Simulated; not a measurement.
PBE against B3LYP (VWN5) for Cl2H2O2Si2 (SMILES Cl[Si]1(Cl)O[SiH2]O1), multiplicity 1. Each level is taken at its own relaxed geometries (where no basis is named, def2-TZVP; DFT functionals carry a dispersion term only where D3 is named).

The structure compared is the lowest at B3LYP (VWN5) among those that both levels reach and that pass the checks made (modes over 15 cm⁻¹, clear bonding, no singlet with degenerate open orbitals and, where defined, T1 under 0.022 for singlets or 0.03 for open shells and <S²> within 0.1 of the pure value). Its geometry at B3LYP (VWN5):

```xyz
8

Cl     2.2632    -1.6406     0.2846
Si     1.0870     0.0029     0.0962
Cl     2.2691     1.6528     0.1164
O      0.0283    -0.0605    -1.1816
Si    -1.2761    -0.0034    -0.1129
O     -0.1799     0.0599     1.1682
H     -2.0982    -1.2254    -0.1231
H     -2.0934     1.2144    -0.2477
```
Charge 0, spin multiplicity 1.

```csv
quantity,PBE,B3LYP (VWN5),PBE − B3LYP (VWN5)
O=[SiH]O[SiH](Cl)Cl (Cs) above Cl[Si]1(Cl)O[SiH2]O1 (C2v) (kcal/mol),33.2,32.4,+0.9
"lost O–Si, Si–H; formed O–H (bonds: 2 Cl–Si, 1 H–O, 1 H–Si, 3 O–Si) (C1) above Cl[Si]1(Cl)O[SiH2]O1 (C2v) (kcal/mol)",40.4,38.2,+2.3
mean Cl–Si bond (Å),2.034,2.030,+0.004
mean O–Si bond (Å),1.688,1.674,+0.014
mean Si–H bond (Å),1.488,1.473,+0.015
highest mode (cm⁻¹),2212,2282,-70
harmonic zero-point energy (kcal/mol),18.99,19.70,-0.71
```

Energy differences are electronic, without zero-point terms. The ab initio and DFT runs are restricted. Only some starts were tried; other isomers or loose complexes may lie lower. Modes are matched by rank, not by symmetry. 

B3LYP (VWN5) is itself an approximate functional, so these are differences between two approximations. Differences are taken before rounding.
Bonds are judged by distance (1.2 times the sum of covalent radii, 1.32 for bridging hydrogen, 1.5 where pieces are held stiffly; atoms across a flat four-ring of two O, N, S or halogen bridges, and doubly bridged s-block atoms, are not joined).
